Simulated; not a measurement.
Values are calculated unless marked as measured or tabulated.
Question: Ionisation of the actinium ion Ac+, [Rn] 7s2, to Ac2+, [Rn] 7s1, under several functionals. Scalar-relativistic Kohn-Sham, spin-polarised, spherical densities, finite nucleus; open shells are filled with parallel spins first (spin-orbit coupling, left out, can overturn this in heavy ions); a radial shooting solver on a logarithmic mesh with Libxc functionals. The NIST Atomic Spectra Database gives 11.75 eV (semi-empirical). Rank these functionals by the error of their Delta-SCF ionisation energy: LDA (Slater exchange, Perdew-Zunger correlation); MS2 meta-GGA; exchange-only B88; HCTH/407; XLYP.

Answer: From best to worst: XLYP 11.805 eV (+0.055); MS2 meta-GGA 11.489 eV (-0.261); LDA (Slater exchange, Perdew-Zunger correlation) 12.027 eV (+0.277); HCTH/407 12.131 eV (+0.381); exchange-only B88 10.955 eV (-0.795).

Time and hardware: 10 timed runs behind this took 0.32 to 0.43 s of wall time each (median 0.34 s), on one thread (processor not recorded).
